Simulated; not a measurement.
Reactions of FH$_{2}$IO$_{2}$Zr, SMILES `[OH][Zr]([OH])([F])[I]`.

Calculated with an electronic-structure code (gas phase, PBE0-D4/def2-TZVP geometries, no zero-point term in ΔE). CCSD(T)/CBS adds triple-zeta CCSD(T) − MP2 to the extrapolated MP2 energy (def2 sets, frozen cores). This one scheme is used for every species. DFT in def2-TZVPP. def2 core potentials past Kr. For I, Se, Zr outer-core shells are correlated without core-valence functions, which leaves a few kJ/mol of doubt a bond. Scalar relativity is left out up to krypton. Each species was taken in one conformer, which may not be the lowest.

```json
{"reaction": "`[OH][Zr]([OH])([F])[I]` + H₂O → `[OH][Zr]([OH])([OH])[F]` + HI", "B2PLYP (kJ/mol)": "29", "ωB97X-V (kJ/mol)": "25", "MP2/CBS(def2) (kJ/mol)": "44", "ωB97M-V (kJ/mol)": "27"}
{"reaction": "`[OH][Zr]([OH])([F])[I]` + H₂O → `[OH][Zr]([OH])([OH])[I]` + H–F", "B2PLYP (kJ/mol)": "50", "ωB97X-V (kJ/mol)": "52", "MP2/CBS(def2) (kJ/mol)": "42", "ωB97M-V (kJ/mol)": "51"}
{"reaction": "`[OH][Zr]([OH])([F])[I]` + H–F → `[OH][Zr]([OH])([F])[F]` + HI", "B2PLYP (kJ/mol)": "-26", "ωB97X-V (kJ/mol)": "-32", "MP2/CBS(def2) (kJ/mol)": "-3", "ωB97M-V (kJ/mol)": "-28"}
{"reaction": "`[OH][Zr]([OH])([F])[I]` + `C#C` → `C#[C][Zr]([OH])([OH])[F]` + HI", "B2PLYP (kJ/mol)": "125", "ωB97X-V (kJ/mol)": "125", "MP2/CBS(def2) (kJ/mol)": "137", "ωB97M-V (kJ/mol)": "124"}
{"reaction": "`[OH][Zr]([OH])([F])[I]` + H₂Se → `[OH][Zr]([OH])([F])[SeH]` + HI", "B2PLYP (kJ/mol)": "55", "ωB97X-V (kJ/mol)": "55", "MP2/CBS(def2) (kJ/mol)": "58", "ωB97M-V (kJ/mol)": "54"}
{"reaction": "`[OH][Zr]([OH])([F])[I]` + H₂S → `[OH][Zr]([OH])([F])[SH]` + HI", "B2PLYP (kJ/mol)": "63", "ωB97X-V (kJ/mol)": "62", "MP2/CBS(def2) (kJ/mol)": "70", "ωB97M-V (kJ/mol)": "62"}
```

Q: Give the CCSD(T)/CBS values in the same order. (Best estimate.)

A: Computed: 35, 46, -15, 127, 53, 64 kJ/mol.

Largest T1 diagnostic: 0.017, for `C#[C][Zr]([OH])([OH])[F]`.

Wall-clock times of runs on species here (2 to 9 atoms): PBE0-D4/def2-TZVPP single point (13 runs), 0.15 to 4.2 s each; B97M-V/def2-TZVPP single point (12 runs), 0.45 to 13 s each; wB97M-V/def2-TZVPP single point (13 runs), 0.55 to 17 s each; PBE0-D4/def2-TZVP vibrational analysis (12 runs), 0.8 s to 2.8 min each. They ran on 2 to 4 threads of various AMD EPYC and Arm Neoverse processors (where recorded). Some hosts were shared, so the times are rough. The program was a development build.
